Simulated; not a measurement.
The numbers below are computed, except where a source is named.
Species: Au+. Configuration: [Xe] 4f14 5d9 6d1 (not the ground configuration).

Code: a radial shooting solver on a logarithmic mesh with Libxc functionals. Model: scalar-relativistic Kohn-Sham, PBE, spin-unpolarised, spherical densities, finite nucleus; Fermi nuclear charge, rms radius 5.4371 fm.

Energy parts (hartree):
| part | energy |
|---|---|
| total | -19006.7022 |
| kinetic | 21253.9712 |
| electron-nucleus | -47237.6445 |
| Hartree | 7338.6379 |
| exchange-correlation | -361.6668 |

Orbitals (lengths in bohr, moments of r in powers of bohr; r(90%) holds 90 % of the orbital's charge):
| orbital | occ. | eigenvalue (hartree) | r(90%) |
|---|---|---|---|
| 1s | 2 | -2967.804 | 0.0308 |
| 2s | 2 | -524.1761 | 0.111 |
| 2p | 6 | -453.3882 | 0.105 |
| 3s | 2 | -124.1872 | 0.270 |
| 3p | 6 | -103.6431 | 0.277 |
| 3d | 10 | -81.65614 | 0.260 |
| 4s | 2 | -27.43085 | 0.584 |
| 4p | 6 | -20.69137 | 0.629 |
| 4d | 10 | -12.58753 | 0.684 |
| 5s | 2 | -4.58727 | 1.32 |
| 4f | 14 | -3.59176 | 0.801 |
| 5p | 6 | -2.80040 | 1.55 |
| 5d | 9 | -0.81843 | 2.31 |
| 6s | 0 | -0.65643 | 3.60 |
| 6p | 0 | -0.37131 | 4.92 |
| 6d | 1 | -0.14969 | 8.70 |
| 5f | 0 | -0.07115 | 12.6 |

The highest occupied level is 6d at -4.073 eV. The configuration is held as typed, so some empty levels lie below it. Summed over all electrons, <r^2> = 82.50 bohr^2, which gives a Langevin (diamagnetic) susceptibility term of -65.3 x 10^-6 cm^3/mol. The density falls to 0.001 e/bohr^3 at r = 4.06 bohr.

Run time: the calculation behind this took 0.19 s on one thread (processor not recorded).
